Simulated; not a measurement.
Program: an electronic-structure code.

The input (input.yaml):

```yaml
crystal:
  lattice:
    - [7.67918, 0.0, 0.0]
    - [3.83959, 6.650365, 0.0]
    - [0.0, 0.0, 16.418765]
  atoms:
    - { symbol: H, position: [0.1666667, 0.1666667, 0.0609059] }
    - { symbol: H, position: [0.6666667, 0.1666667, 0.0609059] }
    - { symbol: H, position: [0.1666667, 0.6666667, 0.0609059] }
    - { symbol: H, position: [0.6666667, 0.6666667, 0.0609059] }
    - { symbol: Si, position: [0.1666667, 0.1666667, 0.1522648] }
    - { symbol: Si, position: [0.6666667, 0.1666667, 0.1522648] }
    - { symbol: Si, position: [0.1666667, 0.6666667, 0.1522648] }
    - { symbol: Si, position: [0.6666667, 0.6666667, 0.1522648] }
    - { symbol: Si, position: [-0.16487089, 0.33242631, 0.19849139] }
    - { symbol: Si, position: [0.33243965, 0.33244247, 0.19848037] }
    - { symbol: Si, position: [-0.16668333, 0.83332414, 0.19751935] }
    - { symbol: Si, position: [0.33242581, 0.83512688, 0.19848735] }
    - { symbol: Si, position: [-0.16611889, 0.33307975, 0.34068863] }
    - { symbol: Si, position: [0.33303432, 0.33306078, 0.34068903] }
    - { symbol: Si, position: [-0.16665869, 0.83333123, 0.3407641] }
    - { symbol: Si, position: [0.33306424, 0.83389636, 0.34068745] }
    - { symbol: Si, position: [-0.004463, -0.00446187, 0.39831648] }
    - { symbol: Si, position: [0.50899413, -0.00446108, 0.39835129] }
    - { symbol: Si, position: [-0.00445795, 0.50897998, 0.39835038] }
    - { symbol: Si, position: [0.49998618, 0.50000538, 0.39013755], spin: -0.13 }
    - { symbol: Ti, position: [0.16673113, 0.16667857, 0.44107217], spin: 0.36 }
magnetization:
  spin_polarized: true
basis:
  ecutwfc: 420.0
kpoints:
  mp_grid: { grid: [2, 2, 1] }
hamiltonian:
  xc: pbesol
  pseudopotentials: { kind: paw, paw: { folder: soft_1 } }
scf:
  occupations: { method: fermi_dirac, width: 0.02 }
  lower_state_search: "off"
  max_iter: 95
neb:
  images: 3
  f_tol: 0.2
  max_iterations: 8
  order_check: false
  constraints: [{ sites: [0, 1, 2, 3, 4, 5, 6, 7] }]
  final_atoms:
    - { symbol: Ti, position: [0.66673111, 0.16667857, 0.44107217] }
    - { symbol: Si, position: [0.49554203, 0.50897998, 0.39835038] }
    - { symbol: Si, position: [-1.384e-05, 0.50000538, 0.39013755] }
    - { symbol: Si, position: [0.49553698, -0.00446187, 0.39831648] }
    - { symbol: Si, position: [0.00899411, -0.00446108, 0.39835129] }
    - { symbol: Si, position: [0.33334129, 0.83333123, 0.3407641] }
    - { symbol: Si, position: [-0.16693578, 0.83389636, 0.34068745] }
    - { symbol: Si, position: [0.33388109, 0.33307975, 0.34068863] }
    - { symbol: Si, position: [-0.1669657, 0.33306078, 0.34068903] }
    - { symbol: Si, position: [0.33331665, 0.83332414, 0.19751935] }
    - { symbol: Si, position: [-0.16757421, 0.83512688, 0.19848735] }
    - { symbol: Si, position: [0.33512909, 0.33242631, 0.19849139] }
    - { symbol: Si, position: [-0.16756037, 0.33244247, 0.19848037] }
    - { symbol: Si, position: [0.6666667, 0.6666667, 0.1522648] }
    - { symbol: Si, position: [0.1666667, 0.6666667, 0.1522648] }
    - { symbol: Si, position: [0.6666667, 0.1666667, 0.1522648] }
    - { symbol: Si, position: [0.1666667, 0.1666667, 0.1522648] }
    - { symbol: H, position: [0.6666667, 0.6666667, 0.0609059] }
    - { symbol: H, position: [0.1666667, 0.6666667, 0.0609059] }
    - { symbol: H, position: [0.6666667, 0.1666667, 0.0609059] }
    - { symbol: H, position: [0.1666667, 0.1666667, 0.0609059] }
```

Command:

```bash
$ dft run input.yaml --threads 2 --pin off --max-ram 5120MiB --backend cpu --events-out ev --progress --plain --runs-dir out
```

Question: What does the program answer?

Answer: The program refused the input.

```
Error: 20 input errors — fix all and re-run
  1. invalid value for `neb.final_atoms`: atom 0 is Ti but atom 0 of crystal.atoms is H — the final endpoint must list the same atoms in the same order
  2. invalid value for `neb.final_atoms`: atom 1 is Si but atom 1 of crystal.atoms is H — the final endpoint must list the same atoms in the same order
  3. invalid value for `neb.final_atoms`: atom 2 is Si but atom 2 of crystal.atoms is H — the final endpoint must list the same atoms in the same order
  4. invalid value for `neb.final_atoms`: atom 3 is Si but atom 3 of crystal.atoms is H — the final endpoint must list the same atoms in the same order
  5. invalid value for `neb.final_atoms`: atom 4 component x is constrained but differs between the endpoints (Δ = -1.868e0 Å) — what is held must be identical in both
  6. invalid value for `neb.final_atoms`: atom 4 component y is constrained but differs between the endpoints (Δ = -1.138e0 Å) — what is held must be identical in both
  7. invalid value for `neb.final_atoms`: atom 4 component z is constrained but differs between the endpoints (Δ = 4.040e0 Å) — what is held must be identical in both
[...]
 18. invalid value for `neb.final_atoms`: atom 18 is H but atom 18 of crystal.atoms is Si — the final endpoint must list the same atoms in the same order
 19. invalid value for `neb.final_atoms`: atom 19 is H but atom 19 of crystal.atoms is Si — the final endpoint must list the same atoms in the same order
 20. invalid value for `neb.final_atoms`: atom 20 is H but atom 20 of crystal.atoms is Ti — the final endpoint must list the same atoms in the same order
```

Cost: the PBEsol path search behind this (21 atoms in its input) lasted 0.03 s of wall time on 2 threads of Intel Xeon Platinum 8259CL (Skylake/Cascade Lake). The host was shared, so the time is rough. The program was a development build.
